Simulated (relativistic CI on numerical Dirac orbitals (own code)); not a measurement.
## No¹⁸⁺: q coefficients and field-shift factors

Method of calculation: Dirac-Coulomb-Breit CI, orbitals from a KLI potential per configuration, derivatives by finite differences, unscaled Slater integrals, QED left out (own radial code, finite nucleus).

Configurations in the expansion (outside the closed core [Xe] 4f14 5d10): 5f4 6s2, 5f2 6s2 6p2, 5f5 6s, 5f3 6s2 7s, 5f2 6s2 6d 7s. The list is cut by size and lacks configurations that can hold low levels.

With x = (α/α₀)² − 1 an excitation energy changes as ω = ω₀ + qx; K = 2q/ω₀ is the relative enhancement. Terms are leading LS components, so labels can repeat. The field-shift factor is F = δν/δ⟨r²⟩ for the transition from the lowest level.

Lowest level 5f4 6s2 5I_4.

| Level | ω₀ (cm⁻¹) | q (cm⁻¹) | K | F (GHz/fm²) |
| --- | --- | --- | --- | --- |
| 5f4 6s2 5I_5 | 17628.4 | 23190 | 2.63 | 6.78 |
| 5f4 6s2 3F_2 | 20576.5 | -7259 | -0.706 | 2.66 |
| 5f4 6s2 5I_6 | 29440.3 | 30760 | 2.09 | 9.43 |
| 5f4 6s2 3G_4 | 32620.4 | 13680 | 0.839 | 8.04 |
| 5f4 6s2 5F_1 | 33426.8 | 22690 | 1.36 | 5.26 |
| 5f4 6s2 5I_7 | 36094.7 | 28980 | 1.61 | 8.46 |
| 5f4 6s2 5F_3 | 38544.8 | 19520 | 1.01 | 9.56 |
| 5f4 6s2 5G_2 | 40124.9 | 21520 | 1.07 | 6.38 |
| 5f4 6s2 3K_8 | 40530.9 | 26070 | 1.29 | 7.5 |
| 5f4 6s2 5G_3 | 41896.8 | 20100 | 0.96 | 7.89 |
| 5f4 6s2 5S_2 | 43464.0 | 23480 | 1.08 | 10.4 |
| 5f4 6s2 3G_5 | 49722.9 | 24090 | 0.969 | 13 |
| 5f4 6s2 3K_6 | 50031.5 | 37200 | 1.49 | 14.7 |
| 5f4 6s2 3P_0 | 52282.3 | -26740 | -1.02 | 28.4 |
| 5f4 6s2 3L_7 | 54225.3 | 42470 | 1.57 | 16.6 |
| 5f4 6s2 5F_4 | 54527.9 | 30880 | 1.13 | 18.4 |
| 5f4 6s2 5I_8 | 58502.5 | 44140 | 1.51 | 17.9 |
| 5f4 6s2 5G_4 | 62369.4 | 37100 | 1.19 | 19.9 |
| 5f4 6s2 5F_2 | 63770.7 | 39660 | 1.24 | 19.1 |
| 5f4 6s2 3G_3 | 64622.0 | 41110 | 1.27 | 18.8 |
| 5f4 6s2 5F_5 | 66227.9 | 35540 | 1.07 | 24.3 |
| 5f4 6s2 5D_1 | 66979.0 | 12490 | 0.373 | 22.5 |
| 5f4 6s2 3F_2 | 67558.6 | 33630 | 0.996 | 21.2 |

At this charge energies of transitions that change n are usually good to better than 1 %, and those within a shell (Δn = 0) to a few per cent. Terms inside the open d or f shell come out 10 to 20 % too wide with unscaled integrals.
